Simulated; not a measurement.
Reactions of C₂H₂BCl₂F₃O (`FC(F)(F)COB(Cl)Cl`).

Computed with an electronic-structure code on PBE0-D4/def2-TZVP structures; ΔE is electronic, products minus reactants. CCSD(T)/CBS is the MP2 limit (def2-TZVPP, def2-QZVPP) plus CCSD(T) − MP2 in def2-TZVPP, frozen cores. This one scheme is used for every species. DFT in def2-TZVPP. Elements past krypton have def2 core potentials. For Br, Ga, Se, Te, Ti outer-core shells are correlated without core-valence functions, which leaves a few kJ/mol of doubt a bond. Scalar relativity is left out up to krypton. Each species was taken in one conformer, which may not be the lowest. Close contacts that the SMILES don't draw, and that count in the energies: F···Al 2.03 Å in `[F][Al]([F])[O]CC(F)(F)F`.

```csv
reaction,CCSD(T)/CBS(def2) (kJ/mol)
`FC(F)(F)COB(Cl)Cl` + `CC(Cl)Cl` → `FC(F)(F)CC(Cl)Cl` + `COB(Cl)Cl`,9
`FC(F)(F)COB(Cl)Cl` + `C[Se][Al]([F])[F]` → `C[Se]B(Cl)Cl` + `[F][Al]([F])[O]CC(F)(F)F`,17
`FC(F)(F)COB(Cl)Cl` + `[CH3][AlH][Br]` → `FC(F)(F)COBCl` + `[CH3][Al]([Cl])[Br]`,?
`FC(F)(F)COB(Cl)Cl` + `[F][Ti]([F])([F])[Br]` → `ClB(Cl)Br` + `FC(F)(F)C[O][Ti]([F])([F])[F]`,68
`FC(F)(F)COB(Cl)Cl` + `O=C=NBCl` → `O=C=NB(Cl)Cl` + `FC(F)(F)COBCl`,?
`FC(F)(F)COB(Cl)Cl` + HCl → boron trichloride + `OCC(F)(F)F`,?
`FC(F)(F)COB(Cl)Cl` + H₂Te → `FC(F)(F)[TeH]` + `COB(Cl)Cl`,39
`FC(F)(F)COB(Cl)Cl` + NH₃ → `NB(Cl)Cl` + `OCC(F)(F)F`,0
`FC(F)(F)COB(Cl)Cl` + `C[NH][GaH2]` → `CNB(Cl)Cl` + `FC(F)(F)C[O][GaH2]`,-30
`FC(F)(F)COB(Cl)Cl` + `C=C[CH2][Al]([F])[F]` → `C=CCB(Cl)Cl` + `[F][Al]([F])[O]CC(F)(F)F`,-28
```

(1) Fill in the missing values. (An estimate is asked.)

Largest T1 diagnostic: 0.022, for `[F][Ti]([F])([F])[Br]`.

## Answers

(1) The program gave: `FC(F)(F)COB(Cl)Cl` + `[CH3][AlH][Br]` → `FC(F)(F)COBCl` + `[CH3][Al]([Cl])[Br]`: -94.5 kJ/mol; `FC(F)(F)COB(Cl)Cl` + `O=C=NBCl` → `O=C=NB(Cl)Cl` + `FC(F)(F)COBCl`: +0.2 kJ/mol; `FC(F)(F)COB(Cl)Cl` + HCl → boron trichloride + `OCC(F)(F)F`: +49.3 kJ/mol.

Wall-clock times of runs on species here (2 to 12 atoms): PBE0-D4/def2-TZVPP single point (27 runs), 0.2 to 13 s each on 2 to 4 threads, plus one NVIDIA H100 GPU for 5 of the runs; PBE0-D4/def2-TZVP vibrational analysis (25 runs), 1.5 s to 4.6 min each on 2 to 4 threads, plus one NVIDIA H100 GPU for 3 of the runs. They ran on various AMD EPYC and Arm Neoverse processors (where recorded). Some hosts and some GPUs were shared, and the program was a development build.
